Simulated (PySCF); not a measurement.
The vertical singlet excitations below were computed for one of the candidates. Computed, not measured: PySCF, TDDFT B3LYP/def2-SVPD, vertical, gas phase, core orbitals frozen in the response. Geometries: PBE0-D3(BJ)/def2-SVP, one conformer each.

| state | ν̃ (cm⁻¹) | f | main configurations (H = HOMO, L = LUMO) |
| --- | --- | --- | --- |
| S1 | 35360 | 0.0001 | H→L (96%) |
| S2 | 37510 | 0.0076 | H→L+1 (53%), H-1→L (46%) |
| S3 | 38600 | 0.0002 | H-1→L+1 (97%) |
| S4 | 51100 | 0.0036 | H→L+2 (94%) |
| S5 | 53410 | 0.237 | H-1→L+2 (81%), H-1→L (8%) |
| S6 | 54030 | 0.0015 | H-2→L (55%), H→L+3 (38%) |

Question: Which structure fits?
A. `C1C2(C1)CCC2`
B. `C=C=C1C=CC=C1`
C. `C#CC#CC1CC1`

Answer: C. Its S1 lies at 4.38 eV; the nearest of the others has S1 at 3.43 eV. S1 is HOMO→LUMO (96%). Löwdin shares by element: HOMO carbon 79% or more (atoms not listed hold the other 21%); LUMO carbon 78% or more (atoms not listed hold the other 22%). At the same level the other candidates give, for their lowest levels:
- `C=C=C1C=CC=C1`: 3.43 eV (f 0.011); 4.58 eV (f 0.000); 4.98 eV (f 0.000); 5.14 eV (f 0.440); 5.55 eV (f 0.000); T1 2.38 eV; HOMO -6.16, LUMO -2.00 eV
- `C1CC2(C1)CC2`: 7.13 eV (f 0.026); 7.37 eV (f 0.003); 7.42 eV (f 0.015); 7.67 eV (f 0.007); 7.69 eV (f 0.018); T1 7.03 eV; HOMO -7.39, LUMO 0.64 eV
Triplets come from the Tamm–Dancoff approximation.

Timing: 3 timed runs behind this (TDDFT B3LYP/def2-SVPD; inputs of 13 to 16 atoms) needed 34 s to 2 min of wall time each, on one thread of Arm Neoverse V1 or Arm Neoverse V2 (where recorded). Some hosts were shared with other jobs, which can slow a run.
